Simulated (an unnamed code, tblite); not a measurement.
Forces on cis-Co(H2O)2(tfac)2 (C10H12CoF6O6) at its PBE-D4/def2-SVP geometry. Charge 0, multiplicity 4.

The xTB rows come from tblite. Single mean-field runs in def2-TZVP are fitted with def2-universal-jkfit.

GFN1-xTB (tblite), largest force 1.80 eV/Å:

```xyz
35
positions Å, forces eV/Å
C    -1.256   -0.465   -1.464    0.789    0.768    0.294
C    -2.750   -0.243   -1.501   -0.454   -0.012    0.169
C    -0.756   -1.788   -1.645    0.115   -0.093   -0.157
C     0.601   -2.128   -1.598    0.396    0.936    0.141
C     1.021   -3.577   -1.897    0.250   -0.494    0.050
C     0.179    2.439    1.368    0.824   -0.418   -0.739
C    -0.137    3.892    1.633   -0.138    0.504   -0.025
C    -0.517    1.428    2.085    0.049   -0.185    0.149
C    -0.274    0.052    1.947    0.645    0.055   -0.666
C    -1.190   -0.931    2.701   -0.316   -0.385    0.156
Co    1.314    0.404   -0.414   -0.238   -0.089    0.057
F     1.734   -3.630   -3.044   -0.412   -0.056    0.582
F    -0.029   -4.418   -2.026    0.529    0.382    0.040
F     1.808   -4.047   -0.903   -0.410    0.124   -0.556
F    -2.038   -1.514    1.813    0.345    0.278    0.520
F    -1.946   -0.335    3.651    0.368   -0.326   -0.474
F    -0.478   -1.909    3.290   -0.445    0.469   -0.230
O     2.016    1.814   -1.940   -0.770    0.825   -0.160
O     3.317   -0.190    0.256   -0.001   -1.046    0.403
O    -0.531    0.561   -1.232   -0.910   -1.380   -0.533
O     1.591   -1.358   -1.350   -1.265   -0.753   -0.524
O     1.074    2.204    0.486   -1.063    0.313    1.414
O     0.594   -0.532    1.218   -0.780    0.865    0.930
H     1.864    2.546   -1.297    0.330   -0.496   -0.531
H     1.204    1.836   -2.485    0.625   -0.102    0.275
H     3.268   -0.983   -0.327    0.238    0.639    0.341
H     3.073   -0.557    1.130    0.222    0.351   -0.532
H    -2.972    0.793   -1.819    0.142   -0.545    0.132
H    -3.136   -0.370   -0.467    0.238    0.067   -0.540
H    -3.276   -0.968   -2.150    0.349    0.394    0.292
H    -1.476   -2.588   -1.857    0.312    0.375    0.090
H    -0.534    4.355    0.705    0.203   -0.314    0.491
H     0.798    4.435    1.884   -0.481   -0.377   -0.118
H    -0.871    4.032    2.448    0.381   -0.131   -0.409
H    -1.288    1.739    2.801    0.336   -0.140   -0.335
```

GFN2-xTB (tblite), largest force 1.38 eV/Å:

```
C 0.543 0.316 0.264
C -0.415 -0.070 0.178
C 0.113 -0.162 -0.296
C -0.231 0.851 0.083
C -0.172 0.044 0.205
C 0.465 -0.455 -0.391
C -0.194 0.449 -0.023
C 0.041 -0.192 0.254
C 0.299 0.544 -0.396
C -0.040 0.116 -0.155
Co -0.130 -0.070 0.066
F -0.280 -0.186 0.461
F 0.603 0.170 -0.006
F -0.252 -0.030 -0.498
F 0.188 0.124 0.551
F 0.228 -0.463 -0.353
F -0.445 0.322 -0.144
O -0.844 0.759 -0.078
O -0.143 -1.041 0.369
O -0.647 -1.037 -0.518
O -0.810 -0.563 -0.412
O -0.813 0.161 1.107
O -0.402 0.503 0.682
H 0.422 -0.405 -0.469
H 0.604 -0.081 0.120
H 0.317 0.627 0.258
H 0.295 0.336 -0.409
H 0.142 -0.588 0.159
H 0.209 0.057 -0.600
H 0.409 0.439 0.351
H 0.379 0.506 0.143
H 0.204 -0.282 0.544
H -0.529 -0.376 -0.126
H 0.448 -0.164 -0.485
H 0.437 -0.159 -0.436
```

PBE-D4/def2-TZVP (unnamed code), largest force 0.38 eV/Å:

```
C 0.024 -0.166 -0.016
C -0.154 0.042 0.013
C 0.068 -0.054 -0.024
C -0.307 0.227 -0.030
C -0.109 0.232 0.085
C -0.077 -0.102 0.116
C -0.007 0.201 -0.001
C -0.019 -0.051 0.013
C 0.045 0.327 -0.070
C 0.157 0.159 -0.088
Co -0.214 -0.052 0.061
F 0.108 -0.048 -0.179
F -0.081 -0.136 -0.020
F 0.103 -0.124 0.117
F -0.128 -0.093 -0.050
F -0.107 0.020 0.128
F 0.061 -0.151 0.115
O -0.169 0.199 -0.056
O 0.025 -0.248 0.100
O -0.106 -0.117 -0.068
O -0.131 -0.074 -0.074
O -0.087 0.016 0.162
O -0.123 0.066 0.133
H 0.129 -0.060 -0.091
H 0.160 -0.056 -0.029
H 0.109 0.141 0.020
H 0.089 0.129 -0.052
H 0.052 -0.281 0.069
H 0.073 0.039 -0.269
H 0.157 0.186 0.163
H 0.192 0.252 0.061
H 0.090 -0.134 0.248
H -0.248 -0.157 -0.051
H 0.198 -0.059 -0.217
H 0.228 -0.069 -0.219
```

Wall times with 35 atoms in the input: PBE-D4/def2-TZVP single point in the unnamed code, 10 s on one NVIDIA H100 GPU, with 4 threads of AMD EPYC 7R13. Each time covers all that its run computed. The hosts and some GPUs were shared, so the times are rough. The unnamed code was a development build.
